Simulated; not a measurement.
The multiplicity was assumed; other spin states weren't computed.

Species: B8 wheel (charge 0, multiplicity 3).

Question: Give a relaxed geometry from the program with PBE0-D3(BJ)/def2-SVP.

Answer: the end point of this relaxation.
Cartesian coordinates (Å) in one orientation:
```xyz
8

B      0.000     0.000     0.001
B      1.804     0.000    -0.001
B      1.124     1.411    -0.002
B     -0.402     1.758    -0.002
B     -1.625     0.782    -0.001
B     -1.625    -0.783     0.001
B     -0.401    -1.759     0.002
B      1.125    -1.410     0.001
```
